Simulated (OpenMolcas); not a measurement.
**Cm4+: effect of the metal basis and ligand basis**

Cm4+ with 6 ligands (chloride) in octahedral coordination (Oh) at 2.61 Å. A charge of +0.333 e stands 2.8 Å behind each ligand.

```
Program             : OpenMolcas 26.06
Method              : CASSCF
Spin-orbit coupling : RASSI with atomic mean-field integrals over the reference wave functions
```

Fixed: active space 6 electrons in 7 orbitals (5f), DKH2 Hamiltonian.

States (labels of O, the rotations of Oh). Energies in cm-1 above the lowest state or level, χT in cm3 K/mol; under a threefold ground state the first gap can be a small split of the lowest multiplet, not the spin-orbit step.

| Run | Metal basis | Ligand basis | Ground state | First state of that spin | First gap with spin-orbit (degeneracies) | χT at 300 K | Cost |
| --- | --- | --- | --- | --- | --- | --- | --- |
| A | ANO-RCC-VDZP | ANO-RCC-VDZP | 7T1 | 7T2 1860 | 2552 (1, 3) | 0.202 | roughly 3 core-minutes |
| B | ANO-RCC-VTZP | ANO-RCC-VTZP | 7T1 | 7T2 1836 | 2484 (1, 3) | 0.208 | roughly 9 core-minutes |

Costs are those of the RASSCF and RASSI steps.

High states are left out of the spin-orbit mixing, so the order of close 5f levels may be wrong. Without dynamic correlation the ligand-field splitting of an f shell can come out too small, at times by half. No measured value stands beside these numbers; the geometry was imposed, not optimised, and the real ion may take another.

Hardware for the timed runs behind this: one thread of Arm Neoverse V1 or Intel Xeon Platinum 8488C (Sapphire Rapids). The hosts were shared with other jobs.
